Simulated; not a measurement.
The structure below was handed to an optimiser as a first guess. Ge2H10Si2 (intended: SMILES [SiH3][GeH]([SiH3])[GeH3]), all coordinates scaled by 1.40.

```xyz
14

Si    -0.2072     3.0188     0.5030
Ge    -0.3012     0.1004    -0.8920
Si    -2.4031    -1.7712     0.7053
Ge     2.7422    -1.2886    -0.7457
H     -2.0795     3.8710     0.4293
H      1.1389     4.2113    -0.4985
H      0.3800     2.8130     2.4651
H     -0.9191     0.2962    -2.9627
H     -4.2731    -0.9139     0.6314
H     -2.4580    -3.6347    -0.1672
H     -1.8012    -1.9448     2.6661
H      3.3411    -1.4755     1.3315
H      4.1591    -0.0288    -1.8009
H      2.6809    -3.2533    -1.6647
```
Charge 0, spin multiplicity 1.

Q: Describe the outcome of relaxing it with B3LYP (VWN5)/def2-TZVP, restricted.

A: After 15 energy evaluations the energy has fallen by 397.5 kcal/mol and the intended bonds are there. Against the start: All the bonds are newly counted, since none is within the distance limit in the stretched guess; among them Si1–Ge2 (3.24 → 2.40 Å), Si1–H5 (2.06 → 1.48 Å), Si1–H6 (2.06 → 1.48 Å), Si1–H7 (2.06 → 1.48 Å), Ge2–Si3 (3.24 → 2.40 Å), Ge2–Ge4 (3.35 → 2.45 Å), Ge2–H8 (2.17 → 1.55 Å), Si3–H9 (2.06 → 1.48 Å). The end point (Cs): minimum.

Final geometry:
Bonds (Å): Si1–Ge2 2.400, Si1–H5 1.484, Si1–H6 1.483, Si1–H7 1.483, Ge2–Si3 2.400, Ge2–Ge4 2.453, Ge2–H8 1.548, Si3–H9 1.484, Si3–H10 1.483, Si3–H11 1.483, Ge4–H12 1.541, Ge4–H13 1.541, Ge4–H14 1.541; angles (°): Ge2–Si1–H5 110.5, Ge2–Si1–H6 110.3, Ge2–Si1–H7 109.8, H5–Si1–H6 108.8, H5–Si1–H7 108.7, H6–Si1–H7 108.7, Si1–Ge2–Si3 112.0, Si1–Ge2–Ge4 110.8, Si1–Ge2–H8 108.0, Si3–Ge2–Ge4 110.8, Si3–Ge2–H8 108.0, Ge4–Ge2–H8 107.1, Ge2–Si3–H9 110.5, Ge2–Si3–H10 110.3, Ge2–Si3–H11 109.8, H9–Si3–H10 108.8, H9–Si3–H11 108.7, H10–Si3–H11 108.7, Ge2–Ge4–H12 110.4, Ge2–Ge4–H13 110.7, Ge2–Ge4–H14 110.7, H12–Ge4–H13 108.3, H12–Ge4–H14 108.3, H13–Ge4–H14 108.5.

Bonds are judged by distance (1.2 times the sum of covalent radii, 1.32 for bridging hydrogen, 1.5 where pieces are held stiffly; atoms across a flat four-ring of two O, N, S or halogen bridges, and doubly bridged s-block atoms, are not joined).
